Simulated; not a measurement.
Values are calculated unless marked as measured or tabulated.
Question: Sg V, 102 electrons, occupied as [Rn] 5f14 6d2. Code: a radial shooting solver on a logarithmic mesh with Libxc functionals. Model: scalar-relativistic Kohn-Sham, exchange-only PBE, spin-unpolarised, spherical densities, finite nucleus; Fermi nuclear charge, rms radius 5.97 fm (estimated from 0.836 A^(1/3) + 0.57 fm). Some entries of the table are withheld. Estimate them.

orbital  occ.  eigenvalue (eV)  r(max) (bohr)  <1/r> (bohr^-1)
1s          2        -165742.3       0.006076            163.2
2s          2        -32885.14        0.03813            38.56
2p          6        -25642.86        0.03432            29.09
3s          2        -8697.846         0.1094            13.93
3p          6        -6747.653         0.1161            11.35
3d         10        -5419.534        0.09577            10.31
4s          2        -2427.600         0.2424            6.108
4p          6        -1794.811         0.2667            5.115
4d         10        -1288.709         0.2692            4.596
4f         14        -797.2779         0.2283            4.250
5s          2        -618.2819         0.4875            2.865
5p          6        -411.4521         0.5516            2.389
5d         10        -232.6804         0.6103            2.023
6s          2        -129.8618         0.9973            1.248
6p          6         -79.0263            (1)           0.9640
5f         14         -69.0518         0.7030            1.526
6d          2              (2)          1.626           0.6620
7s          0         -38.8200          2.275           0.5148
7p          0         -27.9498          2.906           0.4062
7d          0         -17.8442          4.032           0.3093
6f          0         -16.9766          3.202           0.3339

Answer: 
(1) 6p r(max) (bohr): 1.213
(2) 6d eigenvalue (eV): -39.1438

Time and hardware: the calculation behind this needed 0.2 s (wall time) on one thread of Arm Neoverse V2. The host was shared, so the time is rough.
